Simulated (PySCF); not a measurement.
Molecule: Dichloromethylborane, CH$_{3}$BCl$_{2}$.

Bonds (- single, = double, # triple, : aromatic): C1-B2 1.557 Å, B2-Cl3 1.753 Å, B2-Cl4 1.757 Å. C1 carries H5, H6, H7.

Geometry PBE0-D3(BJ)/def2-SVP throughout; GIAO in PySCF 2.14, gas phase, one conformer, non-relativistic; equivalent atoms averaged; basis pcSseg-2.

**Question.** How do the shifts δ (against TMS, BF3·OEt2, HCl at the same level) depend on the functional? (ppm; last column core-seconds on shared hosts with different chips, so compare them loosely)

**Answer.** 
```tsv
functional	kind	C1	B2	Cl3/Cl4	H5/H6/H7	core-s
PBE0	global hybrid	15.7	67.8	282.3	1.20	22
mPW1PW91	global hybrid	15.6	67.8	278.4	1.20	22
WP04	global hybrid	14.6	70.7	235.3	1.17	23
B97-2	global hybrid	15.0	65.4	264.5	1.19	22
BHandHLYP	global hybrid	14.7	69.4	244.5	1.17	22
CAM-B3LYP	range-separated hybrid	15.1	71.2	273.0	1.19	30
wB97X-D	range-separated hybrid	15.1	67.0	261.7	1.17	12
LC-wPBE	range-separated hybrid	15.6	70.4	262.4	1.20	35
```

**Question.** Which nucleus moves most, in ppm?

**Answer.** Cl3/Cl4 (chlorine bonded to B): from 235.3 ppm with WP04 to 282.3 ppm with PBE0. The smallest spread is 0.04 ppm, at H5/H6/H7. Proton shifts span only some 12 ppm, so a few tenths of a ppm matter as much there as several ppm in carbon.

Hardware used for the timed runs behind this: one thread of Arm Neoverse N1 (where recorded). Some machines were shared with other jobs.
